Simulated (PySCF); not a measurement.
Cu, charge +1, triplet (a state made from the parent by changing its charge; the spin is typed, not shown lowest); M062X/6-31G** run with PySCF.

The PySCF input:
```python
from pyscf import gto, scf, dft

mol = gto.Mole()
mol.atom = '''
    Cu    0.00000000    0.00000000    0.00000000
'''
mol.basis = '6-31g**'
mol.charge = 1
mol.spin = 2
mol.verbose = 4
mol.build()

mf = dft.ROKS(mol)
mf.xc = 'm062x'
mf.kernel()
```

Output, abridged:

```
PySCF version 2.14.0

[INPUT] verbose = 4
[INPUT] num. atoms = 1
[INPUT] num. electrons = 28
[INPUT] charge = 1
[INPUT] spin (= nelec alpha-beta = 2S) = 2
[INPUT] symmetry False subgroup None
[INPUT] Mole.unit = angstrom
[INPUT] Symbol           X                Y                Z      unit          X                Y                Z       unit  Magmom
[INPUT]  1 Cu     0.000000000000   0.000000000000   0.000000000000 AA    0.000000000000   0.000000000000   0.000000000000 Bohr   0.0

nuclear repulsion = 0
number of shells = 12
number of NR pGTOs = 97
number of NR cGTOs = 34
basis = 6-31g**
ecp = {}

******** <class 'pyscf.dft.roks.ROKS'> ********
method = ROKS
initial guess = minao
damping factor = 0
level_shift factor = 0
DIIS = <class 'pyscf.scf.diis.CDIIS'>
diis_start_cycle = 1
diis_space = 8
diis_damp = 0
SCF conv_tol = 1e-09
SCF conv_tol_grad = None
SCF max_cycles = 50
direct_scf = True
direct_scf_tol = 1e-13
num. doubly occ = 13  num. singly occ = 2
XC library pyscf.dft.libxc version 7.1.2
    S. Lehtola, C. Steigemann, M. J. T. Oliveira, and M. A. L. Marques,  SoftwareX 7, 1–5 (2018)
XC functionals = m062x
    Y. Zhao and D. G. Truhlar,  Theor. Chem. Acc. 120, 215 (2008)
    Y. Zhao and D. G. Truhlar,  Theor. Chem. Acc. 120, 215 (2008)
radial grids:
    Treutler-Ahlrichs [JCP 102, 346 (1995); DOI:10.1063/1.469408] (M4) radial grids

becke partition: Becke, JCP 88, 2547 (1988); DOI:10.1063/1.454033
pruning grids: <function nwchem_prune>
grids dens level: 3
symmetrized grids: False
atomic radii adjust function: <function treutler_atomic_radii_adjust>
small_rho_cutoff = 0
Set gradient conv threshold to 3.16228e-05
tot grids = 20640
init E= -1639.63201800376
  HOMO = -0.157608492975674  LUMO = 0.00179947894867054  gap/eV = 4.33771
cycle= 1 E= -1639.63836149309  delta_E= -0.00634  |g|= 1.02  |ddm|= 0.935
  HOMO = -0.426754451448178  LUMO = -0.181079139789113  gap/eV = 6.68517
cycle= 2 E= -1639.69516413866  delta_E= -0.0568  |g|= 0.911  |ddm|= 1.01
  HOMO = -0.412975597121868  LUMO = -0.144237125151768  gap/eV = 7.31275
cycle= 3 E= -1639.78524051756  delta_E= -0.0901  |g|= 0.00615  |ddm|= 0.226
  HOMO = -0.418784172469718  LUMO = -0.12490402885629  gap/eV = 7.99689
cycle= 4 E= -1639.78530183606  delta_E= -6.13e-05  |g|= 0.0012  |ddm|= 0.0389
  HOMO = -0.418838634016598  LUMO = -0.126379386137474  gap/eV = 7.95822
cycle= 5 E= -1639.78530226139  delta_E= -4.25e-07  |g|= 0.000161  |ddm|= 0.00159
  HOMO = -0.418915382925729  LUMO = -0.126770069425257  gap/eV = 7.94968
cycle= 6 E= -1639.7853024631  delta_E= -2.02e-07  |g|= 0.000148  |ddm|= 0.000823
  HOMO = -0.418911459479883  LUMO = -0.126748246548332  gap/eV = 7.95017
cycle= 7 E= -1639.78530270966  delta_E= -2.47e-07  |g|= 0.000143  |ddm|= 0.00104
  HOMO = -0.418894180538463  LUMO = -0.126662739879195  gap/eV = 7.95202
cycle= 8 E= -1639.78530410506  delta_E= -1.4e-06  |g|= 0.000116  |ddm|= 0.00686
  HOMO = -0.418857880202542  LUMO = -0.12648410841188  gap/eV = 7.95590
cycle= 9 E= -1639.78530529399  delta_E= -1.19e-06  |g|= 0.000102  |ddm|= 0.00828
  HOMO = -0.418855121516218  LUMO = -0.126467139923787  gap/eV = 7.95628
cycle= 10 E= -1639.78530532474  delta_E= -3.08e-08  |g|= 0.000101  |ddm|= 0.00021
  HOMO = -0.41884746542867  LUMO = -0.126423565341206  gap/eV = 7.95726
cycle= 11 E= -1639.78530547882  delta_E= -1.54e-07  |g|= 0.000101  |ddm|= 0.00106
  HOMO = -0.418889539676079  LUMO = -0.126651604203132  gap/eV = 7.95220
cycle= 12 E= -1639.78530382382  delta_E= 1.66e-06  |g|= 9.04e-05  |ddm|= 0.0137
  HOMO = -0.418917241882089  LUMO = -0.126785456823389  gap/eV = 7.94931
cycle= 13 E= -1639.78530332012  delta_E= 5.04e-07  |g|= 8.43e-05  |ddm|= 0.00595
  HOMO = -0.418926001616553  LUMO = -0.126822131330107  gap/eV = 7.94855
cycle= 14 E= -1639.78530329042  delta_E= 2.97e-08  |g|= 7.5e-05  |ddm|= 0.000702
  HOMO = -0.418922862626551  LUMO = -0.126811388153425  gap/eV = 7.94876
cycle= 15 E= -1639.78530327451  delta_E= 1.59e-08  |g|= 7.95e-05  |ddm|= 0.000228
  HOMO = -0.418898989286667  LUMO = -0.126690599033964  gap/eV = 7.95140
cycle= 16 E= -1639.78530357565  delta_E= -3.01e-07  |g|= 7.38e-05  |ddm|= 0.0029
  HOMO = -0.418823615508617  LUMO = -0.126314133250258  gap/eV = 7.95959
cycle= 17 E= -1639.78530441183  delta_E= -8.36e-07  |g|= 6.53e-05  |ddm|= 0.0088
  HOMO = -0.418426155581508  LUMO = -0.124244231597404  gap/eV = 8.00510
cycle= 18 E= -1639.78530664473  delta_E= -2.23e-06  |g|= 0.000258  |ddm|= 0.0373
  HOMO = -0.418412076671988  LUMO = -0.124232364032977  gap/eV = 8.00504
cycle= 19 E= -1639.78530677571  delta_E= -1.31e-07  |g|= 0.00037  |ddm|= 0.00516
  HOMO = -0.418152654765604  LUMO = -0.122711071395978  gap/eV = 8.03937
cycle= 20 E= -1639.78530694976  delta_E= -1.74e-07  |g|= 0.000466  |ddm|= 0.0107
  HOMO = -0.418346412126835  LUMO = -0.123756250783728  gap/eV = 8.01621
cycle= 21 E= -1639.78530688926  delta_E= 6.05e-08  |g|= 0.000213  |ddm|= 0.00817
  HOMO = -0.418119505079698  LUMO = -0.122387835737123  gap/eV = 8.04727
cycle= 22 E= -1639.78530699152  delta_E= -1.02e-07  |g|= 0.000235  |ddm|= 0.00656
  HOMO = -0.418114790019785  LUMO = -0.122322399500157  gap/eV = 8.04892
cycle= 23 E= -1639.78530700615  delta_E= -1.46e-08  |g|= 0.000165  |ddm|= 0.000652
  HOMO = -0.418009538016061  LUMO = -0.121661191708454  gap/eV = 8.06405
cycle= 24 E= -1639.78530703519  delta_E= -2.9e-08  |g|= 0.000121  |ddm|= 0.00285
  HOMO = -0.417941240976602  LUMO = -0.121223402289472  gap/eV = 8.07410
cycle= 25 E= -1639.78530703685  delta_E= -1.66e-09  |g|= 7.53e-05  |ddm|= 0.00304
  HOMO = -0.418060611292171  LUMO = -0.121903201931326  gap/eV = 8.05885
cycle= 26 E= -1639.78530702182  delta_E= 1.5e-08  |g|= 2.45e-05  |ddm|= 0.00174
  HOMO = -0.417975620167621  LUMO = -0.121406387583776  gap/eV = 8.07006
cycle= 27 E= -1639.78530700778  delta_E= 1.4e-08  |g|= 1.31e-05  |ddm|= 0.00539
  HOMO = -0.418012792954996  LUMO = -0.121622443141018  gap/eV = 8.06519
cycle= 28 E= -1639.7853070072  delta_E= 5.81e-10  |g|= 4.16e-06  |ddm|= 0.000643
  HOMO = -0.418003635192124  LUMO = -0.12156917151161  gap/eV = 8.06639
Extra cycle  E= -1639.78530700721  delta_E= -1.02e-11  |g|= 1.1e-06  |ddm|= 4.76e-06
converged SCF energy = -1639.78530700721
```
